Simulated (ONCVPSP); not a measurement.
# Debugging a pseudopotential input (selenium (Se), ONCVPSP 4.0.1)

Command:

```bash
oncvpsp.x < Se.dat > Se.out
```

Input:

```
# ATOM AND REFERENCE CONFIGURATION
# atsym  z   nc   nv     iexc    psfile
  Se 34.00    6    2        3      upf
#
#   n    l    f
    1    0    2.00
    2    0    2.00
    2    1    6.00
    3    0    2.00
    3    1    6.00
    3    2   10.00
    4    0    2.00
    4    1    4.00
#
# PSEUDOPOTENTIAL AND OPTIMIZATION
# lmax
    2
#
#   l,   rc,      ep,       ncon, nbas, qcut
    0    1.40    0.00    4    8    4.10
    1    1.70    0.00    5    9   40.00
    2    1.50    0.21    4    9    5.80
#
# LOCAL POTENTIAL
# lloc, lpopt,  rc(5),   dvloc0
    4    3    1.00    0.00
#
# VANDERBILT-KLEINMAN-BYLANDER PROJECTORs
# l, nproj, debl
    0    2    3.80
    1    2    1.90
    2    2    0.80
#
# MODEL CORE CHARGE
# icmod, fcfact, rcfact
    1    0.50    0.00
#
# LOG DERIVATIVE ANALYSIS
# epsh1, epsh2, depsh
   -2.00    5.00    0.02
#
# OUTPUT GRID
# rlmax, drl
    6.00    0.01
#
# TEST CONFIGURATIONS
# ncnf
    4
# nvcnf
#   n    l    f
    2
    4    0    2.00
    4    1    3.00
#
    2
    4    0    2.00
    4    1    2.00
#
    2
    4    0    2.00
    4    1    1.00
#
    2
    4    0    2.00
    4    1    3.50
#
```

Output (end):

```

Calculating optimized projector #   1

 for l=   0

    Fraction of norm inside rc  0.295848
    Optimizing pswf for qcut=   4.11 a_B^-1,  ecut=   8.46 Ha
    Residual kinetic energy error=  6.68D-03 Ha

    Energy error per electron        Cutoff
         Ha          eV             Ha
         0.01000     0.27211        7.81
         0.00100     0.02721       20.60
         0.00010     0.00272       70.41
         0.00001     0.00027       85.68

Calculating optimized projector #   2

 for l=   0

    Fraction of norm inside rc  0.087413
    Optimizing pswf for qcut=   4.11 a_B^-1,  ecut=   8.46 Ha
    Residual kinetic energy error=  4.73D-02 Ha

    Energy error per electron        Cutoff
         Ha          eV             Ha
         0.01000     0.27211       12.10
         0.00100     0.02721       68.94
         0.00010     0.00272      118.77
         0.00001     0.00027      153.53

   Wellstate for l =  1  n =  6
     eigenvalue =   1.6552
     asymptotic potential =   2.1552
     half-point radius =  4.4280

Calculating optimized projector #   1

 for l=   1

    Fraction of norm inside rc  0.287760
    Optimizing pswf for qcut=  40.00 a_B^-1,  ecut= 800.00 Ha
    Residual kinetic energy error= -1.23D+10 Ha
 ERROR pspot:  first pseudo wave function has node,          program will stop
 ERROR pspot: try changing psp parameters for this l
```

Q: This input was made by a single change from one that runs to its end. What was changed?

A: The change: qcut of l = 1 set to 40.00. The program stops during the generation: "ERROR pspot: first pseudo wave function has node, program will stop".

Time and hardware: of two timed runs behind this (1 unconverged or failed), the shorter lasted 0.74 s of wall time and the longer 3.9 s, on one thread (processor not recorded).
